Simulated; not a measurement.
All-electron atom: Sr II in [Kr] 5s1 (the NIST ground configuration).

Method: Dirac Kohn-Sham, PBEsol, spin-unpolarised, spherical densities, point nucleus; computed with a radial shooting solver on a logarithmic mesh with Libxc functionals.

Energy parts (eV):
total: -86468.603
kinetic: 89063.795
electron-nucleus: -208488.133
Hartree: 35757.944
exchange-correlation: -2802.209

Orbitals (lengths in bohr, moments of r in powers of bohr):
| orbital | occ. | eigenvalue (eV) | <1/r> | <r^4> | <r^2> |
|---|---|---|---|---|---|
| 1s1/2 | 2 | -15926.34 | 38.98 | 0.00001104 | 0.002069 |
| 2s1/2 | 2 | -2161.850 | 8.775 | 0.002124 | 0.03505 |
| 2p1/2 | 2 | -1968.386 | 8.748 | 0.001437 | 0.02671 |
| 2p3/2 | 4 | -1900.052 | 8.408 | 0.001576 | 0.02812 |
| 3s1/2 | 2 | -339.5467 | 2.933 | 0.1217 | 0.2783 |
| 3p1/2 | 2 | -269.3159 | 2.824 | 0.1329 | 0.2825 |
| 3p3/2 | 4 | -258.8312 | 2.742 | 0.1442 | 0.2944 |
| 3d3/2 | 4 | -135.4576 | 2.520 | 0.1846 | 0.3004 |
| 3d5/2 | 6 | -133.6272 | 2.499 | 0.1898 | 0.3048 |
| 4s1/2 | 2 | -47.2074 | 0.9944 | 6.744 | 2.088 |
| 4p1/2 | 2 | -29.9053 | 0.8663 | 12.17 | 2.726 |
| 4p3/2 | 4 | -28.7311 | 0.8450 | 13.27 | 2.845 |
| 5s1/2 | 1 | -8.3405 | 0.3282 | 437.7 | 17.06 |

The highest occupied level is 5s1/2 at -8.341 eV. The density falls to 0.001 e/bohr^3 at r = 4.47 bohr. Summed over all electrons, <r^2> = 43.64 bohr^2, which gives a Langevin (diamagnetic) susceptibility term of -34.6 x 10^-6 cm^3/mol. For comparison, the ionisation energy in NIST's Atomic Spectra Database is 11.030 eV (measured). In exact Kohn-Sham theory the highest level is minus the ionisation energy, but local and semilocal functionals leave it too shallow, through self-interaction and a potential that decays too fast; potentials with the right tail come closer.

Beside tabulated values, note that spin-unpolarised runs miss the spin-polarisation part of the exchange energy of open shells.

The run behind this took 0.11 s of wall time on one thread (processor not recorded).
